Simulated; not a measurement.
Isolated molecules relaxed with PBE0-D4/def2-TZVP; ΔE leaves out vibrations. CCSD(T)/CBS adds triple-zeta CCSD(T) − MP2 to the extrapolated MP2 energy (def2 sets, frozen cores). Functionals use def2-TZVPP. B3LYP here is the variant with VWN-RPA as its local correlation; programs differ in this. def2 core potentials past Kr. For As, Sb outer-core shells are correlated without core-valence functions, which leaves a few kJ/mol of doubt a bond. Scalar relativity is left out up to krypton. One conformer a species, not always the lowest.

Consider the redistribution: `[OH][SbH][CH2][SiH3]` + `O[AsH][SiH3]` → `[OH][SbH][OH]` + `[SiH3]C[AsH][SiH3]`.

Task: Is it downhill or uphill in electronic energy at CCSD(T)/CBS, and by how much? (Best estimate.)

Result: the program gave: Downhill: ΔE = -45.1 kJ/mol.

Task: What do these levels give: r2SCAN-D4, PBE0-D4, B3LYP-D4, ωB97X-V, B2PLYP, PBE0, B3LYP, HF/def2-TZVPP, CCSD(T)/def2-TZVPP, HF/def2-QZVPP, MP2/def2-QZVPP, HF/CBS(def2)? (Best estimate.)

Result: The calculation gave: r2SCAN-D4 -43.7, PBE0-D4 -41.2, B3LYP-D4 -39.6, ωB97X-V -40.1, B2PLYP -42.1, PBE0 -41.4, B3LYP -40.3, HF/def2-TZVPP -37.0, CCSD(T)/def2-TZVPP -40.3, HF/def2-QZVPP -39.1, MP2/def2-QZVPP -48.1, HF/CBS(def2) -39.4 kJ/mol.

Largest T1 diagnostic among the species: 0.015.

In def2-TZVPP, CCSD(T) changes the Hartree–Fock value by −3.3 kJ/mol (the triples alone add −0.9 kJ/mol) and MP2 changes it by −7.6 kJ/mol.

Wall-clock times of runs on species here (6 to 13 atoms): PBE0-D4/def2-TZVPP single point (4 runs), 1.8 to 6 s each; r2SCAN-D4/def2-TZVPP single point (4 runs), 3.3 to 7 s each; PBE0-D4/def2-TZVP relaxation (4 runs), 14 to 89 s each; CCSD(T)/def2-TZVPP single point (4 runs), 41 s to 6.6 min each. They ran on 2 to 4 threads of Arm Neoverse V1 or Arm Neoverse V2. The hosts were shared, so the times are rough. The program was a development build.
